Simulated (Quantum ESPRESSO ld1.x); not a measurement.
Results of a calculation; reference values are marked as such.
Question: Md XC, configuration [Ne] 3s2. Level of theory: Dirac Kohn-Sham, relativistic LDA (MacDonald-Vosko exchange, VWN5 correlation), spin-unpolarised, spherical densities, point nucleus (ld1.x of Quantum ESPRESSO 7.5). Some entries of the table are withheld. Estimate them.

orbital,occ.,eigenvalue (hartree),<1/r> (bohr^-1),<r^2> (bohr^2)
1s1/2,2,-5684.6571,147.2,0.0001995
2s1/2,2,-1369.3357,38.51,0.002828
2p1/2,2,-1340.1185,(1),0.001900
2p3/2,4,-1111.0274,(2),0.002990
3s1/2,2,(3),14.97,(4)

Answer: 
(1) 2p1/2 <1/r> (bohr^-1): 38.18
(2) 2p3/2 <1/r> (bohr^-1): 25.69
(3) 3s1/2 eigenvalue (hartree): -557.5331
(4) 3s1/2 <r^2> (bohr^2): 0.01633

Run time: the run behind this took 0.6 s (wall time) on one thread of Intel Xeon at 2.6 GHz. The host was shared with other jobs, which can slow a run.
